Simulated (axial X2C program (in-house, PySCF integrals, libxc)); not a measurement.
Curves of EsH from open-shell CI on f11 s1

Computed with an in-house all-electron X2C program for linear molecules (integrals from PySCF): two-component X2C with atomic mean-field Coulomb and Gaunt terms, basis Es dyall-v3z, H dyall-v3z (cores contracted in-house). Orbitals come from Hartree–Fock averaged over the configuration Es f11 s1; CI then distributes these electrons over the f, s shells of Es.

Scan along the bond; masses Es 252.083 u, H 1.008 u. Energies in cm⁻¹ from the lowest point; levels are followed by energy order within each Ω. Lowest level at 2.134 Å: 100% f11 s1.

| R (Å) | (1)Ω=0 | (1)Ω=1 | (1)Ω=2 | (1)Ω=3 | (1)Ω=4 |
| --- | --- | --- | --- | --- | --- |
| 1.985 | 601 | 614 | 652 | 716 | 803 |
| 2.059 | 142 | 155 | 194 | 258 | 346 |
| 2.134 | 0 | 13 | 52 | 115 | 202 |
| 2.219 | 150 | 163 | 201 | 262 | 347 |
| 2.305 | 562 | 574 | 611 | 671 | 752 |
| 2.401 | 1255 | 1266 | 1301 | 1358 | 1436 |
| 2.518 | 2334 | 2345 | 2378 | 2431 | 2504 |

Problem. Fit the curves (1)Ω=0, (1)Ω=1, (1)Ω=2, (1)Ω=3, (1)Ω=4 near their minima.

Solution. From the open-shell CI curves, Te from the lowest:

```tsv
level	Te (cm⁻¹)	Re (Å)	ωe (cm⁻¹)
(1)Ω=0	0	2.135	1241.7
(1)Ω=1	13	2.135	1241.1
(1)Ω=2	52	2.135	1239.4
(1)Ω=3	115	2.135	1237.0
(1)Ω=4	202	2.136	1234.5
```

Without dynamic correlation distances can be off by several hundredths of an Å (long for ionic bonds, short for multiple bonds) and the wavenumbers are rough.

The 5 lowest curves are shown; the next is (1)Ω=5, from 310 cm⁻¹.

Dynamic correlation is missing, so gaps between terms are too wide and other configurations may lie lower; the lowest level listed is that of this model, not necessarily the ground state. At most 4 roots were kept for each Ω > 0 (twice that for Ω = 0) within 2.2 eV of the lowest, so higher up levels can be missing between those listed; levels with Ω > 0 are doubly degenerate and listed once, Ω = 0 levels singly.

Run times: 9 timed runs behind this (inputs of 2 atoms) needed 0.57 to 18 s of wall time each (median 0.71 s), on one thread of AMD EPYC 9B45 (Zen 5). The hosts were shared with other jobs.
